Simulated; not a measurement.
Reactions of `[SiH3]C(Cl)[TeH]`.

Isolated molecules relaxed with PBE0-D4/def2-TZVP; ΔE leaves out vibrations. CCSD(T)/CBS adds triple-zeta CCSD(T) − MP2 to the extrapolated MP2 energy (def2 sets, frozen cores). This one scheme is used for every species, atoms too. DFT in def2-TZVPP. No spin–orbit coupling; open shells (•) take unrestricted orbitals. Spin–orbit coupling would lower the free atoms: a little for C, Cl, Si; strongly for Te. Elements past krypton have def2 core potentials. For Ge, Te outer-core shells are correlated without core-valence functions, so the limit isn't a true one: a few kJ/mol of doubt a bond, and 10 to 20 or more in all where bonds break to atoms. Scalar relativity is left out up to krypton. One conformer a species, not always the lowest.

| reaction | ωB97X-V (kJ/mol) | HF/CBS(def2) (kJ/mol) | CCSD(T)/CBS(def2) (kJ/mol) |
| --- | --- | --- | --- |
| `[SiH3]C(Cl)[TeH]` + `FCS` → `FCS[SiH3]` + `ClC[TeH]` | -52 | -61 | -47 |
| `[SiH3]C(Cl)[TeH]` + `BC` → `CBC([SiH3])Cl` + H₂Te | -66 | -66 | -55 |
| `[SiH3]C(Cl)[TeH]` + `OB(O)F` → `OB(F)O[SiH3]` + `ClC[TeH]` | -88 | -119 | -83 |
| `[SiH3]C(Cl)[TeH]` + `C=CCF` → `C=CC[TeH]` + `FC([SiH3])Cl` | 7 | 6 | 11 |
| `[SiH3]C(Cl)[TeH]` → `[SiH2]` + `ClC[TeH]` | 246 | 207 | 241 |
| `[SiH3]C(Cl)[TeH]` + H₂ → `ClC[TeH]` + SiH₄ | -24 | -54 | -15 |
| `[SiH3]C(Cl)[TeH]` + `[OH][GeH]([OH])[OH]` → `[OH][GeH]([OH])[O][SiH3]` + `ClC[TeH]` | -100 | -133 | -95 |
| `[SiH3]C(Cl)[TeH]` + H–F → `FC(Cl)[TeH]` + SiH₄ | 75 | 66 | 100 |
| `[SiH3]C(Cl)[TeH]` + H₂O → `OC([SiH3])[TeH]` + HCl | 24 | 20 | 34 |
| `[SiH3]C(Cl)[TeH]` → C• + Cl• + 5 H• + Si• + Te• | 2626 | 1852 | 2632 |

Largest T1 diagnostic: 0.014, for `[SiH2]`.

Wall-clock times of runs on species here (2 to 13 atoms): PBE0-D4/def2-TZVPP single point (22 runs), 0.05 to 6 s each; PBE0-D4/def2-TZVP vibrational analysis (18 runs), 0.15 s to 4.2 min each. They ran on 2 to 4 threads of various AMD EPYC and Arm Neoverse processors (where recorded). Some hosts were shared with other jobs. The program was a development build.
